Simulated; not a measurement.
Values are calculated unless marked as measured or tabulated.
Species: Pr. Configuration: [Kr] 4d10 4f3 5s2 5p4 6s2 6p2 (not the ground configuration). Code: a radial shooting solver on a logarithmic mesh with Libxc functionals. Model: scalar-relativistic Kohn-Sham, PBEsol, spin-polarised, spherical densities, finite nucleus; open shells are filled with parallel spins first (spin-orbit coupling, left out, can overturn this in heavy ions); Fermi nuclear charge, rms radius 4.8919 fm.

Local quantities along the radius. ELF = 1/(1 + alpha^2) is the electron localisation function; alpha = (tau - tau_W)/tau_unif compares the Pauli kinetic energy density with that of the uniform gas (summed over spins); -r V(r) is the screened charge that the Kohn-Sham potential of spin up presents (atomic units). tau is taken from the large components.

r (bohr)	ELF	alpha	-r V(r)
0.002538	0.999	0.02821	58.20
0.003468	0.999	0.03274	57.90
0.004738	0.998	0.04066	57.49
0.006472	0.997	0.05509	56.94
0.008842	0.993	0.08343	56.20
0.01208	0.979	0.1454	55.23
0.0165	0.919	0.2969	53.97
0.02255	0.685	0.6774	52.36
0.0308	0.368	1.312	50.33
0.04208	0.373	1.296	47.83
0.05749	0.644	0.7435	44.84
0.07853	0.742	0.5899	41.27
0.1073	0.497	1.006	37.15
0.1466	0.353	1.355	32.59
0.2002	0.674	0.6957	27.81
0.2736	0.708	0.6415	22.99
0.3737	0.228	1.842	18.30
0.5106	0.551	0.9031	14.03
0.6975	0.727	0.6134	10.16
0.9529	0.397	1.232	7.131
1.302	0.408	1.204	5.072
1.779	0.536	0.9311	3.595
2.43	0.110	2.847	2.360
3.319	0.435	1.139	1.693
4.535	0.837	0.4417	1.244
6.195	0.641	0.7476	0.7848
8.464	0.147	2.409	0.4461
11.56	0.006	13.34	0.2716

On this mesh the ELF has minima near r = 0.036, 0.15, 0.37, 1.1, 2.4 bohr, which separate the shells, and maxima near 0.079 (0.74), 0.23 (0.75), 0.59 (0.73), 1.5 (0.55), 4.5 (0.84).

Self-consistent cycle (total energy in hartree, residual of the potential): 1: -9230.453087, 4e+00; 2: -9231.714537, 2e+00; 3: -9231.806581, 7e-01; 4: -9231.837433, 2e-02; 5: -9231.837362, 4e-03; 6: -9231.837509, 5e-04; 7: -9231.837481, 2e-04; 8: -9231.837479, 1e-04; 9: -9231.837480, 4e-05; 10: -9231.837480, 1e-05; 11: -9231.837480, 1e-06; 12: -9231.837480, 4e-08; 13: -9231.837480, 7e-09.

Time and hardware: the calculation behind this took 0.27 s of wall time on one thread (processor not recorded).
